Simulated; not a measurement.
Species: Pt. Configuration: [Xe] 4f14 5d9 6s1 (the NIST ground configuration).

Calculated with a radial shooting solver on a logarithmic mesh with Libxc functionals: scalar-relativistic Kohn-Sham, PBE, spin-unpolarised, spherical densities, finite nucleus; Fermi nuclear charge, rms radius 5.427 fm.

Energy parts (eV):
| part | energy |
|---|---|
| total | -500952.90 |
| kinetic | 558411.28 |
| electron-nucleus | -1244626.17 |
| Hartree | 194898.27 |
| exchange-correlation | -9636.28 |

Orbitals (lengths in bohr, moments of r in powers of bohr; <r^-3> diverges for s and p1/2; r(90%) holds 90 % of the orbital's charge):
| orbital | occ. | eigenvalue (eV) | <r^-3> | <r> | r(90%) |
|---|---|---|---|---|---|
| 1s | 2 | -78396.63 | - | 0.01715 | 0.0313 |
| 2s | 2 | -13773.19 | - | 0.07236 | 0.112 |
| 2p | 6 | -11940.29 | 24240 | 0.06523 | 0.106 |
| 3s | 2 | -3235.281 | - | 0.1871 | 0.274 |
| 3p | 6 | -2701.211 | 5516 | 0.1882 | 0.281 |
| 3d | 10 | -2121.023 | 690.2 | 0.1704 | 0.264 |
| 4s | 2 | -695.1705 | - | 0.4151 | 0.595 |
| 4p | 6 | -519.9533 | 1318 | 0.4419 | 0.641 |
| 4d | 10 | -306.8475 | 143.6 | 0.4682 | 0.699 |
| 5s | 2 | -101.7514 | - | 0.9527 | 1.36 |
| 4f | 14 | -70.0861 | 27.14 | 0.5161 | 0.833 |
| 5p | 6 | -56.0230 | 215.4 | 1.105 | 1.61 |
| 5d | 9 | -6.1433 | 11.43 | 1.699 | 2.71 |
| 6s | 1 | -5.6543 | - | 2.934 | 4.44 |

The highest occupied level is 6s at -5.654 eV. The density falls to 0.001 e/bohr^3 at r = 4.36 bohr. Summed over all electrons, <r^2> = 61.45 bohr^2, which gives a Langevin (diamagnetic) susceptibility term of -48.7 x 10^-6 cm^3/mol.

Timing: the run behind this took 0.18 s (wall time) on one thread of Intel Xeon Platinum 8375C. The host was shared with other jobs, which can slow a run.
